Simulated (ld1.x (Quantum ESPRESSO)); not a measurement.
# Building the RRKJ potential for tantalum (Ta) (PBE, scalar-relativistic).

| Property | Result |
| --- | --- |
| Element | Ta (Z = 73) |
| Generator | ld1.x (Quantum ESPRESSO) 7.5 |
| Type | norm-conserving RRKJ (Kleinman–Bylander form) |
| Functional | PBE |
| Relativity | scalar-relativistic |
| Frozen core | [Kr] 4d10 4f14 |
| Valence charge | 13 |
| Reference configuration | 5s2 5p6 5d3 6s1.5 6p0 (charge +0.5) |
| Partial waves | 5s (bound): rc 1.30 bohr; 5d (bound): rc 2.55 bohr; 5p (bound): rc 2.05 bohr |
| Local potential | the p channel |
| Core correction | a·sin(br)/r model core inside 0.90 bohr |
| rho0 | 0.01 |

Occupied shells without a wave of their own: 6s. They enter only through the test configuration that unscreens the potential, and ld1.x also counts them in the model core charge.

Problem. Does the generator finish with these settings?

Solution. No. ld1.x (Quantum ESPRESSO) 7.5 stopped with "run_pseudo: Errors in PS-KS equation": the pseudo-atom solver did not find the valence states with the expected number of nodes, which is the usual sign of a ghost state. Before that it printed "Warning: n=2, l=0 expected 1 nodes, found 2".

Timing: the calculation behind this lasted 0.49 s of wall time on one thread (processor not recorded).
